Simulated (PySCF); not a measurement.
Isomers of C6H10FN3.

All values: PBE0/pcSseg-1 (PySCF) at GFN2-xTB geometries, gas phase, one conformer each.

Question: Rank by the highest Hirshfeld charge on any atom, highest value first.
A. `CC(C)(C)N1C=C(F)N=N1`
B. `[CH3:1][CH2:2][CH2:3][n:4]1[n:5][c:6]([CH3:7])[c:8]([F:9])[n:10]1` with C1–C2–C3–N4 -67°, C2–C3–N4–N5 105°
C. `CC(C)(C)n1nncc1F`

Answer: C (+0.114 e), B (+0.101 e), A (+0.087 e).

Question: Rank by dipole moment, highest first.
A. `[CH3:1][CH2:2][C@@H:3]([CH3:4])[n:5]1[n:6][cH:7][c:8]([F:9])[n:10]1` with C1–C2–C3–C4 173°, C2–C3–N5–N6 123°
B. `CC(C)(C)N1N=NC=C1F`
C. `[CH3:1][c:2]1[c:3]([F:4])[n:5][n:6][n:7]1[CH:8]([CH3:9])[CH3:10]` with N6–N7–C8–C9 61°
D. `[CH3:1][CH2:2][CH2:3][CH2:4][n:5]1[cH:6][c:7]([F:8])[n:9][n:10]1` with C1–C2–C3–C4 -179°, C2–C3–C4–N5 -65°, C3–C4–N5–C6 101°

Answer: C (5.58 D), D (5.33 D), B (3.73 D), A (1.95 D).

Question: Rank by HOMO–LUMO gap, highest first.
A. `CC(C)(C)n1cc(F)nn1`
B. `[CH3:1][c:2]1[c:3]([F:4])[n:5][n:6][n:7]1[CH:8]([CH3:9])[CH3:10]` with N6–N7–C8–C9 61°
C. `[CH3:1][CH2:2][C@@H:3]([CH3:4])[n:5]1[n:6][cH:7][c:8]([F:9])[n:10]1` with C1–C2–C3–C4 173°, C2–C3–N5–N6 123°
D. `CC(C)(C)n1nncc1F`

Answer: D (7.68 eV), C (7.36 eV), A (7.15 eV), B (6.99 eV).

All values together:

| SMILES | μ (D) | HOMO (eV) | LUMO (eV) | lowest IAO charge (e) | highest IAO charge (e) | lowest Hirshfeld charge (e) | highest Hirshfeld charge (e) |
| --- | --- | --- | --- | --- | --- | --- | --- |
| CCCn1nc(C)c(F)n1 | 1.83 | -7.22 | -0.16 | -0.436 (C) | +0.324 (C) | -0.151 (N) | +0.101 (N) |
| Cc1c(F)nnn1C(C)C | 5.58 | -7.07 | -0.08 | -0.437 (C) | +0.309 (C) | -0.162 (N) | +0.079 (C) |
| CCCCn1cc(F)nn1 | 5.33 | -7.43 | -0.30 | -0.416 (C) | +0.327 (C) | -0.158 (N) | +0.090 (C) |
| CC(C)Cn1cc(F)nn1 | 5.36 | -7.43 | -0.30 | -0.424 (C) | +0.327 (C) | -0.158 (N) | +0.091 (C) |
| CC(C)(C)n1nncc1F | 3.73 | -7.51 | 0.17 | -0.426 (C) | +0.302 (C) | -0.144 (N) | +0.114 (C) |
| CC(C)(C)n1cc(F)nn1 | 5.44 | -7.33 | -0.18 | -0.426 (C) | +0.326 (C) | -0.159 (N) | +0.087 (C) |
| CC[C@@H](C)n1ncc(F)n1 | 1.95 | -7.53 | -0.17 | -0.426 (C) | +0.337 (C) | -0.134 (N) | +0.110 (N) |

Conformers: `[CH3:1][CH2:2][CH2:3][n:4]1[n:5][c:6]([CH3:7])[c:8]([F:9])[n:10]1` with C1–C2–C3–N4 -67°, C2–C3–N4–N5 105°; `[CH3:1][c:2]1[c:3]([F:4])[n:5][n:6][n:7]1[CH:8]([CH3:9])[CH3:10]` with N6–N7–C8–C9 61°; `[CH3:1][CH2:2][CH2:3][CH2:4][n:5]1[cH:6][c:7]([F:8])[n:9][n:10]1` with C1–C2–C3–C4 -179°, C2–C3–C4–N5 -65°, C3–C4–N5–C6 101°; `[CH3:1][CH:2]([CH3:3])[CH2:4][n:5]1[cH:6][c:7]([F:8])[n:9][n:10]1` with C1–C2–C4–N5 174°, C2–C4–N5–C6 96°; `[CH3:1][CH2:2][C@@H:3]([CH3:4])[n:5]1[n:6][cH:7][c:8]([F:9])[n:10]1` with C1–C2–C3–C4 173°, C2–C3–N5–N6 123°.

Cost: 7 timed runs behind this (PBE0/pcSseg-1 NMR shielding; inputs of 20 atoms) took 36 s to 2.4 min of wall time each (median 73 s), on one thread of Arm Neoverse V1 or Arm Neoverse V2 (where recorded). Some hosts were shared with other jobs, which can slow a run.
